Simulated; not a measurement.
Task: All-electron atom: Fm XI in [Rn] 5f4 (the NIST ground configuration). Method: scalar-relativistic Kohn-Sham, PBEsol, spin-polarised, spherical densities, finite nucleus; open shells are filled with parallel spins first (spin-orbit coupling, left out, can overturn this in heavy ions); Fermi nuclear charge, rms radius 5.89 fm (estimated from 0.836 A^(1/3) + 0.57 fm); computed with a radial shooting solver on a logarithmic mesh with Libxc functionals. Some entries of the table are withheld. Estimate them.

orbital  occ.  eigenvalue (eV)  r(max) (bohr)
1s down     1        -142701.0       0.006922
1s up       1        -142701.0       0.006922
2s up       1        -27728.93        0.04227
2s down     1        -27728.89        0.04227
2p up       3        -22332.05        0.03708
2p down     3        -22332.01        0.03708
3s up       1        -7325.582         0.1204
3s down     1        -7324.764         0.1204
3p up       3        -5855.497         0.1253
3p down     3        -5854.627         0.1253
3d up       5        -4738.920         0.1029
3d down     5        -4738.222         0.1029
4s up       1        -2091.141         0.2669
4s down     1        -2090.604         0.2669
4p up       3        -1612.122         0.2894
4p down     3        -1611.651         0.2894
4d up       5        -1186.794         0.2918
4d down     5        -1186.262         0.2918
4f up       7        -757.2543         0.2492
4f down     7        -756.4479         0.2492
5s up       1        -622.9076         0.5419
5s down     1        -620.4130         0.5413
5p up       3        -467.1692         0.6056
5p down     3        -464.1023         0.6047
5d up       5        -318.0637            (1)
5d down     5        -314.6652            (2)
6s up       1        -218.7956          1.076
6s down     1        -216.2730          1.079
5f up       4              (3)         0.7709
5f down     0              (4)         0.7700
6p up       3              (5)          1.241
6p down     3              (6)          1.247

Result: 
(1) 5d up r(max) (bohr): 0.6701
(2) 5d down r(max) (bohr): 0.6689
(3) 5f up eigenvalue (eV): -175.8586
(4) 5f down eigenvalue (eV): -172.5291
(5) 6p up eigenvalue (eV): -171.2658
(6) 6p down eigenvalue (eV): -169.4801

The run behind this needed 0.32 s (wall time) on one thread (processor not recorded).
